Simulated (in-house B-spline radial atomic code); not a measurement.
Ionisation energies with and without relativity, with size and susceptibility from the Dirac run. Dirac energy differences include first-order Breit, QED and recoil terms. NIST's values go from ground level to ground level; the uncertainty of those that are theory runs from under 0.1 % in few-electron ions to several per cent in heavy many-electron ones. Computed with an all-electron radial atomic-structure program (B-spline basis): non-relativistic Hartree-Fock and Dirac-Hartree-Fock, averages of the configuration (point nuclei without relativity, finite nuclei with it).

For ions that NIST doesn't list, the configuration is carried over from the isoelectronic series.

```tsv
ion	configuration	configuration after	ionisation non-relativistic (eV)	ionisation Dirac Breit and QED (eV)	tabulated value (eV)	tabulated kind	radius at density 0.001 (bohr)	diamagnetic susceptibility (10⁻⁶ cm³/mol)
N2+	[He] 2s2 2p1	[He] 2s2	47.17	47.16	47.4453	semi-empirical	2.674	-3.9315
O2+	[He] 2s2 2p2	[He] 2s2 2p1	?	?	?	semi-empirical	?	?
Al2+	[Ne] 3s1	[He] 2s2 2p6	28.04	28.08	28.44764	measured	3.395	-7.3908
Cl2+	[Ne] 3s2 3p3	[Ne] 3s2 3p2	37.29	37.28	39.8	semi-empirical	3.298	-12.344
Ti2+	[Ar] 3d2	[Ar] 3d1	?	?	?	measured	?	?
Cr2+	[Ar] 3d4	[Ar] 3d3	28.94	28.75	30.959	measured	3.058	-12.988
Fe2+	[Ar] 3d6	[Ar] 3d5	31.95	31.72	30.651	measured	2.969	-12.614
Cu2+	[Ar] 3d9	[Ar] 3d8	36.14	35.84	36.841	measured	2.829	-11.91
Re2+	[Xe] 4f14 5d5	[Xe] 4f14 5d4	26.57	25.59	27	tabulated theory	3.682	-33.298
Np2+	[Rn] 5f5	[Rn] 5f4	23.37	17.28	19.7	semi-empirical	3.782	-45.487
Sg2+	[Rn] 5f14 6d3 7s1	[Rn] 5f14 6d3	19.17	24.07	25.8	semi-empirical	4.115	-48.452
Rg2+	[Rn] 5f14 6d7 7s2	[Rn] 5f14 6d6 7s2	38.44	33.27	-	-	3.905	-50.187
Lv2+	[Rn] 5f14 6d10 7s2 7p2	[Rn] 5f14 6d10 7s2 7p1	?	?	-	-	?	?
Og2+	[Rn] 5f14 6d10 7s2 7p4	[Rn] 5f14 6d10 7s2 7p3	25.89	28.11	-	-	4.241	-58.766
```

(1) Fill in the row of O2+.

(2) Fill in the row of Ti2+.

(3) Fill in the row of Lv2+.

Results:

(1) ionisation non-relativistic (eV): 53.17; ionisation Dirac Breit and QED (eV): 53.16; tabulated value (eV): 54.93554; radius at density 0.001 (bohr): 2.552; diamagnetic susceptibility (10⁻⁶ cm³/mol): -4.0158.

(2) ionisation non-relativistic (eV): 25.67; ionisation Dirac Breit and QED (eV): 25.52; tabulated value (eV): 27.49171; radius at density 0.001 (bohr): 3.107; diamagnetic susceptibility (10⁻⁶ cm³/mol): -13.074.

(3) ionisation non-relativistic (eV): 22.50; ionisation Dirac Breit and QED (eV): 24.25; radius at density 0.001 (bohr): 4.17; diamagnetic susceptibility (10⁻⁶ cm³/mol): -55.291.

Time and hardware: 56 timed runs behind this needed 0.02 to 2.4 s of wall time each (median 0.28 s), on one thread (processor not recorded).
